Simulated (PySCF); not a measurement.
This PySCF input asks for the NMR shieldings of `CC[Se]C[C@H](C)[SiH2]O`, C$_{5}$H$_{14}$OSeSi; the geometry comes from GFN2-xTB.

```python
import basis_set_exchange as bse
import numpy as np
from pyscf import gto, dft
from pyscf.prop import nmr

atoms = """
C    -3.423110   -0.293536   -0.687966
C    -2.781428   -1.114466    0.412141
Se   -0.900104   -1.583019    0.037303
C    -0.154742    0.241405    0.105051
C     1.324448    0.261081    0.452557
C     1.757819    1.713138    0.657248
Si    2.387330   -0.614304   -0.877709
O     3.972697   -0.414428   -0.568590
H    -2.910469    0.658040   -0.814029
H    -4.463841   -0.089925   -0.439825
H    -3.390047   -0.830756   -1.633434
H    -2.792148   -0.583533    1.366402
H    -3.289442   -2.072075    0.536125
H    -0.743393    0.769369    0.861982
H    -0.328391    0.705337   -0.868611
H     1.444410   -0.264027    1.409139
H     1.599636    2.289143   -0.252652
H     1.188478    2.182318    1.460334
H     2.813880    1.766044    0.911487
H     2.269335    0.070758   -2.159107
H     2.030811   -2.034031   -0.908640
H     4.377862   -0.743146    0.229221
"""
names = dict.fromkeys(["C", "Se", "Si", "O", "H"], "pcSseg-1")
basis = {el: gto.basis.parse(bse.get_basis(n, elements=[el], fmt="nwchem")) for el, n in names.items()}
mol = gto.M(atom=atoms, basis=basis, charge=0, verbose=0)
mf = dft.RKS(mol, xc="PBE0")
mf.grids.level = 2
mf.grids.alignment = dft.numint.BLKSIZE   # the property module wants whole blocks of grid points
mf.conv_tol = 1e-9
mf.kernel()

calc = nmr.RKS(mf)   # GIAO
C = mf.mo_coeff
Co = C[:, mf.mo_occ > 0]
resp = mf.gen_response(singlet=True, hermi=2)
def vind(x):   # induced exchange potential for any number of trial vectors
    d = np.einsum("pi,xij,qj->xpq", C, 2 * x.reshape(-1, C.shape[1], Co.shape[1]), Co, optimize=True)
    return np.einsum("xpq,pi,qj->xij", resp(d - d.transpose(0, 2, 1)), C, Co, optimize=True).ravel()
mo1, _ = nmr.rhf.solve_mo1(calc, with_cphf=vind)
sigma = calc.kernel(mo1)
for i, s in enumerate(sigma):   # ppm
    print("%2d %-2s %9.2f" % (i, mol.atom_pure_symbol(i), np.trace(s) / 3))
```

Problem. Give the expected output.

Solution. 
```
 0 C     168.11
 1 C     151.97
 2 Se   1555.77
 3 C     148.80
 4 C     159.94
 5 C     166.61
 6 Si    362.62
 7 O     322.37
 8 H      30.40
 9 H      30.30
10 H      30.47
11 H      29.07
12 H      29.42
13 H      29.61
14 H      28.76
15 H      30.39
16 H      30.76
17 H      30.48
18 H      30.05
19 H      27.23
20 H      26.47
21 H      31.17
```

These numbers come from an equivalent density-fitted implementation of the same equations, which agrees with the script to about 0.01 ppm for H and up to a few tenths of a ppm for heavy atoms, so last digits may differ.

Relativistic effects, spin–orbit coupling among them, are left out; they matter for Se and for the light atoms bonded to it.

Size and cost of the density-fitted run: 237 basis functions, 3.4 min wall time on 1 thread of an Intel Xeon, shared host; peak memory 1.1 GiB.
